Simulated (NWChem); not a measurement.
```
           SMILES  formula  geometry optimised at
-  --------------  -------  ---------------------
A    [SH][Mg][Cl]   MgHSCl          PBE0/def2-SVP
B    [SH][Be][Cl]   BeHSCl          PBE0/def2-SVP
C  [Sr]([Cl])[SH]   SrHSCl          PBE0/def2-SVP
D    [SH][Zn][Cl]   ZnHSCl          PBE0/def2-SVP
```

Q: Rank by lowest singlet excitation energy, lowest first, as NWChem gives it at PBE0/def2-SVPD, TDA; def2 core potentials past Kr. Flexible species stand in one conformer each, which need not be the lowest.

A: C (3.24 eV), A (4.47 eV), D (4.90 eV), B (5.59 eV)
